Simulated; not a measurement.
Consider the formal exchange of groups at the Si–O bond: `O[SiH](O)[SiH](O)F` + CH₄ → `C[Si@H](O)[Si@H](O)F` + H₂O.

Program: an electronic-structure code. Geometries: PBE0-D4/def2-TZVP. ΔE: electronic, gas phase. CCSD(T)/CBS is the MP2 limit (def2-TZVPP, def2-QZVPP) plus CCSD(T) − MP2 in def2-TZVPP, frozen cores. This one scheme is used for every species. One conformer a species, not always the lowest.

`O[SiH](O)[SiH](O)F`:

Cartesian coordinates in Å:
```
O 1.342 -1.537 -0.907
Si 0.955 -0.346 0.160
O 1.207 1.175 -0.446
Si -1.348 -0.158 0.611
O -1.918 1.023 -0.370
F -1.535 0.236 2.153
H 0.817 -1.619 -1.705
H 1.856 -0.609 1.309
H 2.108 1.468 -0.595
H -2.200 -1.347 0.378
H -1.284 1.713 -0.587
```

CH₄:

Cartesian coordinates in Å:
```
C 0.000 0.000 0.000
H -0.370 -1.021 0.091
H 0.372 0.163 -1.011
H 0.808 0.158 0.714
H -0.810 0.699 0.207
```

`C[Si@H](O)[Si@H](O)F`:

Z-matrix (Å, degrees):
```
C
Si 1 1.859
H 1 1.093 2 110.6
H 1 1.093 2 110.1 3 119.4
H 1 1.092 2 111.0 3 -120.4
O 2 1.654 1 108.6 3 -176.2
Si 2 2.353 1 114.0 3 66.1
H 2 1.494 1 109.4 3 -55.0
H 6 0.960 2 115.6 1 -149.2
O 7 1.647 2 102.0 1 141.9
F 7 1.607 2 111.7 1 24.9
H 7 1.490 2 118.8 1 -96.8
H 10 0.959 7 119.4 2 172.0
```

H₂O:

Cartesian coordinates in Å:
```
O 0.126 -0.229 0.289
H -0.369 0.590 0.366
H 0.243 -0.361 -0.654
```

```csv
species,SCS-MP2/def2-TZVPP energy (Eh)
`O[SiH](O)[SiH](O)F`,-906.39337
CH₄,-40.42031
`C[Si@H](O)[Si@H](O)F`,-870.44960
H₂O,-76.32077
```

(1) Work out ΔE.

(2) What do rigid-rotor, harmonic-oscillator terms from PBE0-D4/def2-TZVP frequencies (298.15 K, 1 bar) make of the CCSD(T)/CBS value? (An estimate is asked.)

Largest T1 diagnostic among the species: 0.013.

## Answers

(1) ΔE = (-870.44960) + (-76.32077) − (-906.39337) − (-40.42031) = 0.04331 Eh = +113.7 kJ/mol. CCSD(T)/CBS gives +107.0 kJ/mol.

(2) The program gave: ΔZPE = -4.0 kJ/mol, ΔH = +104.9 kJ/mol, ΔS = 19 J/(mol·K), ΔG = +99.3 kJ/mol. Modes under 50 cm⁻¹ make the entropy rough.

In def2-TZVPP, CCSD(T) changes the Hartree–Fock value by −13.7 kJ/mol (the triples alone add −1.0 kJ/mol) and MP2 by −12.4 kJ/mol. Leaving LDA and LC-ωPBE aside and taking each functional with its dispersion term where it has one, the values, not all of them listed here, spread over 15.6 kJ/mol, from revPBE-D4 to CAM-B3LYP-D4.

Wall-clock times of runs on species here (3 to 13 atoms): revPBE-D4/def2-TZVPP single point (4 runs), 0.2 to 6 s each on 2 to 4 threads; CAM-B3LYP-D4/def2-TZVPP single point (4 runs), 0.25 to 11 s each on 2 to 4 threads; CCSD(T)/def2-TZVPP single point (4 runs), 0.3 s to 5.3 min each on 2 to 4 threads, plus one NVIDIA H100 GPU for one of the runs; PBE0-D4/def2-TZVP vibrational analysis (4 runs), 0.8 s to 2.9 min each on 2 to 4 threads, plus one NVIDIA H100 GPU for one of the runs. The processor was Arm Neoverse V2 (where recorded). Some hosts and some GPUs were shared with other jobs. The program was a development build.
